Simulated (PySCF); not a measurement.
The multiplicity was assumed; other spin states weren't computed. def2 core potentials replace the inner electrons of Mo.

Excitations are Tamm–Dancoff values on a coarser integration grid. The basis has no diffuse functions, so Rydberg states are missing or too high.

**Mo2O6 started as a ring (charge 0, multiplicity 1)**

Level of theory: TPSSh-D3(BJ)/def2-SVP // r2SCAN-D4/def2-SVP (PySCF).

```yaml
HOMO: -9.13 eV
dipole_moment: 0.00 D
LUMO: -5.26 eV
HOMO–LUMO gap: 3.87 eV
S1 excitation (TDA): 3.30 eV
S1 oscillator strength: 0.000
T1 excitation (TDA): 3.17 eV
S1–T1 gap (TDA): 0.12 eV
total_energy: -587.6727 Ha
cost: around 8 core-minutes (rough)
```

```xyz
8

Mo     1.4370     0.0007    -0.0001
Mo    -1.4371    -0.0007     0.0001
O     -0.0006     1.2636     0.0022
O      0.0006    -1.2636    -0.0022
O      2.4074    -0.0011     1.3761
O      2.4072     0.0037    -1.3763
O     -2.4073    -0.0037     1.3763
O     -2.4074     0.0011    -1.3761
```
